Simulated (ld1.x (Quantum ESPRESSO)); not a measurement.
Before and after: TM potential for polonium (Po)

ld1.x (Quantum ESPRESSO) 7.5 input, shortened:

```
&input
   title='Po', zed=84., rel=1, dft='PBESOL', iswitch=3,
   config='[Xe] 4f14 5d10 6s2 6p4 6d-2'
 /
 &inputp
   pseudotype=2, tm=.true., lloc=0,
   nlcc=.false.
 /
3
6P  2  1   4.00   0.00  1.90  1.90  0.0
6D  3  2  -2.00   0.10  1.80  1.80  0.0
6S  1  0   2.00   0.00  1.45  1.45  0.0
 &test
   configts(1)='6s2 6p4'
 /
```

Change: wave 6p (bound): rc 1.90 bohr becomes 6p (bound): rc 2.48 bohr.

Cutoffs: the cutoffs (Ry, on a coarse ladder) from which the occupation-weighted sum of valence levels, in a spherical-Bessel basis at the reference potential, stays within 10 and 1 mRy of its value at 400 Ry; they do not see the model core or the augmentation charge, which bear on the density cutoff. Errors are all-electron minus pseudo energies relative to the spin-unpolarised reference configuration.

Problem. How do hardness, ghosts and transferability respond?

Solution. The potential gets neither clearly harder nor softer (60 Ry and 160 Ry → 60 Ry and 160 Ry); both files keep a bound ghost (d); of the 7 tests that both files solve, the error grows in 0 and shrinks in 2 by more than 15 % and 0.3 meV (median size 27.0 → 21.4 meV).

```csv
quantity,base,changed
"cutoff, loose",60 Ry,60 Ry
"cutoff, tight",160 Ry,160 Ry
loose cutoff by channel (10 mRy a level),"p 18 Ry, s 40 Ry","p 10 Ry, s 40 Ry"
bound ghosts,d,d
"error for 6s2 6p3, meV [ΔE 9.25 eV]",-7.1,-7.3
"error for 6s2 6p2, meV [ΔE 26.30 eV]",-27,-28
"error for 6s2 6p1, meV [ΔE 51.86 eV]",-55,-54
"error for 6s1 6p4, meV [ΔE 21.44 eV]",+2.4,-2.7
"error for 6s2 6p0, meV [ΔE 86.48 eV]",-27,-21
"error for 6s1 6p5, meV [ΔE 11.49 eV]",+9.3,+4.1
"error for 6s0 6p6, meV [ΔE 23.31 eV]",+75,+70
```

 A true bound ghost makes a file unfit for plane-wave use even where its test errors are small: the radial tests pick states by their node count and pass the ghost by.

Timing: of two timed runs behind this, the shorter took 2.7 s of wall time and the longer 3 s, on one thread (processor not recorded).
